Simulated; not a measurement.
The gradient vanishes at this geometry of GaHF.

```xyz
3

Ga     0.0000     0.0000    -0.0312
H      0.0000     0.0000     1.8607
F      0.0000     0.0000    -1.8295
```
Charge 0, spin multiplicity 2.

Q: Is this stationary point a minimum or a saddle point for r2SCAN/def2-TZVP, unrestricted? Give the evidence from the Hessian.

A: Saddle of order 2, 645i, 645i cm⁻¹. Vibrational wavenumbers (cm⁻¹): 645i, 645i, 580, 742. The lowest imaginary mode moves mainly H2. Stepping along it and relaxing lowers the energy by 22.9 kcal/mol: it rearranges (formed Ga1–H2), and the centre is bent, 114°, SMILES [F][GaH] (that point against this one: Ga–H 1.61 against 1.89 Å; H–Ga–F angle smaller by 66°), and the point group is then Cs (minimum). At the final point <S²> = 0.76.
